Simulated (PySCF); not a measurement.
All of these have the formula CH9ClO2Si3. Level of theory: TDDFT B3LYP/def2-SVPD, vertical, gas phase, core orbitals frozen in the response (PySCF). Geometries: GFN2-xTB; one conformer of each isolated species. Triplets are in the Tamm–Dancoff approximation.

A. `CO[Si@@H](O[SiH3])[SiH2]Cl`
B. `O([Si@@H](Cl)OC)[SiH2][SiH3]`
C. `[SiH3]O[Si@@H](O[SiH2]Cl)C`
D. `[SiH3]O[SiH2]O[SiH2]CCl`

Lowest singlet levels (six at most, fewer where fewer were computed) with oscillator strengths:

1. 6.99 eV (f 0.000); 7.35 eV (f 0.008); 7.54 eV (f 0.003); 7.64 eV (f 0.002); 7.69 eV (f 0.015); 7.74 eV (f 0.005); T1 6.79 eV
2. 6.33 eV (f 0.011); 6.85 eV (f 0.012); 6.89 eV (f 0.008); 7.01 eV (f 0.003); 7.16 eV (f 0.004); 7.29 eV (f 0.004); T1 5.86 eV
3. 6.53 eV (f 0.026); 6.95 eV (f 0.002); 7.18 eV (f 0.022); 7.24 eV (f 0.011); 7.48 eV (f 0.012); 7.59 eV (f 0.014); T1 5.84 eV
4. 6.01 eV (f 0.010); 6.13 eV (f 0.018); 6.76 eV (f 0.000); 6.87 eV (f 0.004); 6.95 eV (f 0.007); 7.01 eV (f 0.011); T1 5.46 eV

Task: Match each spectrum to its molecule.

Result: 1 = C, 2 = D, 3 = B, 4 = A.
- A: S1 at 6.01 eV, HOMO→LUMO (61%), HOMO→LUMO+1 (38%); Löwdin shares by element: HOMO silicon 35% or more, chlorine 19%, oxygen 12% or more (atoms not listed hold the other 34%); LUMO (one of a set within 0.03 eV) silicon 51% or more, hydrogen 18% or more (atoms not listed hold the other 31%); HOMO -7.67 and LUMO -0.69 eV.
- B: S1 at 6.53 eV, HOMO→LUMO (96%); Löwdin shares by element: HOMO silicon 53% or more, oxygen 20% or more, hydrogen 7% or more (atoms not listed hold the other 20%); LUMO silicon 56% or more, hydrogen 17% or more (atoms not listed hold the other 27%); HOMO -8.10 and LUMO -0.58 eV.
- C: S1 at 6.99 eV, HOMO→LUMO (95%); Löwdin shares by element: HOMO oxygen 22% or more, carbon 19%, silicon 15% or more, hydrogen 12% or more (atoms not listed hold the other 32%); LUMO silicon 47%, hydrogen 9% or more (atoms not listed hold the other 44%); HOMO -8.14 and LUMO -0.24 eV.
- D: S1 at 6.33 eV, HOMO→LUMO (85%), HOMO→LUMO+1 (11%); Löwdin shares by element: HOMO chlorine 50%, carbon 20%, silicon 9% or more, oxygen 8% or more; LUMO silicon 38%, chlorine 13% (atoms not listed hold the other 50%); HOMO -7.84 and LUMO -0.57 eV.

Run times: 4 timed runs behind this (TDDFT B3LYP/def2-SVPD; inputs of 16 atoms) took 71 to 98 s of wall time each, on one thread of Arm Neoverse N1 or Intel Xeon Platinum 8259CL. The hosts were shared with other jobs.
